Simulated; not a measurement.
Cost and result up the ladder for mer-MoBr3(py)3 (C15H15Br3MoN3) (37 atoms). Charge 0, multiplicity 4. Geometry: r2SCAN-D4/def2-SVP.

Cartesian coordinates in Å:
```
Mo 0.677 -0.447 -0.754
Br -1.408 -0.750 -2.245
Br 2.590 -0.032 0.928
Br 2.228 -1.470 -2.478
N -0.682 0.449 0.755
C -0.589 0.108 2.060
C -1.431 0.640 3.033
C -2.396 1.578 2.658
C -2.486 1.939 1.311
C -1.622 1.349 0.393
H 0.206 -0.598 2.312
H -1.316 0.323 4.072
H -3.066 2.019 3.401
H -3.223 2.666 0.963
H -1.682 1.571 -0.676
N 0.327 -2.414 0.157
C -0.917 -2.834 0.472
C -1.159 -4.071 1.061
C -0.080 -4.917 1.329
C 1.205 -4.487 0.994
C 1.372 -3.232 0.413
H -1.730 -2.151 0.212
H -2.186 -4.363 1.295
H -0.239 -5.898 1.786
H 2.082 -5.112 1.175
H 2.355 -2.849 0.132
N 0.979 1.553 -1.609
C 1.238 2.622 -0.827
C 1.424 3.899 -1.348
C 1.349 4.084 -2.730
C 1.090 2.976 -3.540
C 0.908 1.730 -2.947
H 1.321 2.419 0.244
H 1.633 4.730 -0.670
H 1.496 5.075 -3.170
H 1.028 3.066 -4.626
H 0.704 0.832 -3.535
```

The program on 2 threads of AMD EPYC 7R13 on a shared host and a share (18 GiB) of an NVIDIA H100 80GB HBM3. Times are rough, and most runs start from the orbitals of an earlier one. r2SCAN0-D4/def2-TZVP serves as the yardstick here, not as an exact answer. Differences are given only for rows in sets of like size (and for xTB, whose basis is part of the method), since another set adds its own error. Binding counts from free atoms at the same level (Mo septet, Br doublet, N quartet, C triplet, H doublet; other spins of the atoms weren't run), without zero-point energy or a counterpoise term.

In the def2 sets Mo takes a core potential; there is no spin–orbit coupling. B3LYP takes the VWN-RPA correlation. Single mean-field runs in def2-SVP, def2-TZVP are fitted with def2-universal-jkfit.

Run but left out: MP2/def2-SVP (⟨S²⟩ 5.15, where a pure state has 3.75).

```csv
level,functions,binding energy per atom (eV),difference from r2SCAN0-D4/def2-TZVP (eV)
PBE-D4/def2-TZVP,832,4.95,0.27
PBE-D4/def2-SVP,454,5.03,–
PBE0-D4/def2-SVP,454,4.90,–
r2SCAN0-D4/def2-TZVP,832,4.69,0.00
LDA (SPW92)/def2-TZVP,832,5.55,0.86
B3LYP-D4/def2-TZVP (with forces),832,4.77,0.09
PBE0-D4/def2-TZVP,832,4.83,0.14
r2SCAN-D4/def2-TZVP (with forces),832,4.78,0.10
```

Question: Estimate how long each takes.

Answer: PBE-D4/def2-SVP 14 s; PBE-D4/def2-TZVP 15 s; LDA (SPW92)/def2-TZVP 16 s; PBE0-D4/def2-SVP 21 s; r2SCAN-D4/def2-TZVP (with forces) 23 s; PBE0-D4/def2-TZVP 24 s; B3LYP-D4/def2-TZVP (with forces) 25 s; r2SCAN0-D4/def2-TZVP 27 s. On shared hardware such times vary by a factor of up to 3.
